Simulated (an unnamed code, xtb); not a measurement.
System: MoCl2, charge 0, multiplicity 5. The spin state was set by rule; other spins were not relaxed. SMILES: [Cl][Mo][Cl]

Atoms: Mo1, Cl2, Cl3. Bonds: Mo1-Cl2, Mo1-Cl3.

Optimised bond lengths (Å) and angles (degrees) at several levels: GFN1-xTB with xtb; SVWN5/def2-TZVP with the unnamed code; MP2/def2-TZVP with the unnamed code.

| coordinate | GFN1-xTB | SVWN5/def2-TZVP | MP2/def2-TZVP |
|---|---|---|---|
| Mo1-Cl2 | 2.227 | 2.222 | 2.279 |
| Cl2-Mo1-Cl3 | 180.0 | 129.7 | 134.2 |
